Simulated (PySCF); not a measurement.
C4H8F2O2.
Atom-mapped SMILES: `[CH3:1][CH:2]([O:3][CH2:4][F:5])[O:6][CH2:7][F:8]` (hydrogens: H9, H10, H11 on C1; H12 on C2; H13, H14 on C4; H15, H16 on C7)

Cartesian coordinates in Å at the PBE0-D3(BJ)/def2-SVP level; atoms count from 1:
```
atom  x, y, z in Å
C1    -0.2830    1.8125    0.7714
C2     0.0901    0.4277    0.3191
O3     1.4074    0.4657   -0.1523
C4     1.8971   -0.7167   -0.6421
F5     1.9075   -1.6852    0.3285
O6    -0.7608   -0.0031   -0.7223
C7    -1.6127   -1.0248   -0.4088
F8    -2.6258   -0.5897    0.4035
H9    -1.3093    1.8033    1.1610
H10    0.4068    2.1571    1.5537
H11   -0.2280    2.5000   -0.0844
H12    0.0188   -0.2994    1.1510
H13    1.2847   -1.0980   -1.4779
H14    2.9313   -0.5241   -0.9637
H15   -1.0910   -1.8413    0.1276
H16   -2.0501   -1.3875   -1.3518
```

Computed with PySCF at PBE0/pcSseg-1, non-relativistic, on one gas-phase PBE0-D3(BJ)/def2-SVP geometry that isn't relaxed in the solvent. The solvent is an IEF-PCM continuum (van der Waals radii × 1.2). Specific hydrogen bonds and non-electrostatic terms are outside this model.

```json
{"run": "gas", "E − E(gas) (kJ/mol)": "0.00", "HOMO (eV)": "-8.55", "HOMO–LUMO gap (eV)": "10.11", "dipole (D)": "1.10"}
{"run": "P", "E − E(gas) (kJ/mol)": "-24.10", "HOMO (eV)": "-8.48", "HOMO–LUMO gap (eV)": "10.36", "dipole (D)": "1.39"}
{"run": "Q", "E − E(gas) (kJ/mol)": "-21.04", "HOMO (eV)": "-8.48", "HOMO–LUMO gap (eV)": "10.32", "dipole (D)": "1.35"}
```

**Question.** The runs were made in dichloromethane and methanol. Which run belongs to which solvent?

**Answer.** P = methanol, Q = dichloromethane. The dielectric constants are 8.93 (dichloromethane), 32.61 (methanol), and the energy falls further as ε rises. In this model the ground state sees the solvent through ε alone.

**Question.** How constant is the ratio of the lowering to (ε − 1)/(2ε + 1)?

**Answer.** 
```csv
solvent,(ε − 1)/(2ε + 1),E − E(gas) (kJ/mol),ratio (kJ/mol),polarisation term (kJ/mol)
dichloromethane,0.420,-21.04,-50.0,-22.82
methanol,0.477,-24.10,-50.5,-26.49
```

The ratio changes by +0.9 % in size from dichloromethane to methanol. The polarisation term is half the interaction of the solute with the induced surface charges.

Cost: 3 timed runs behind this (PBE0/pcSseg-1 NMR shielding; inputs of 16 atoms) took 37 to 43 s of wall time each, on one thread of Arm Neoverse N1. The hosts were shared with other jobs.
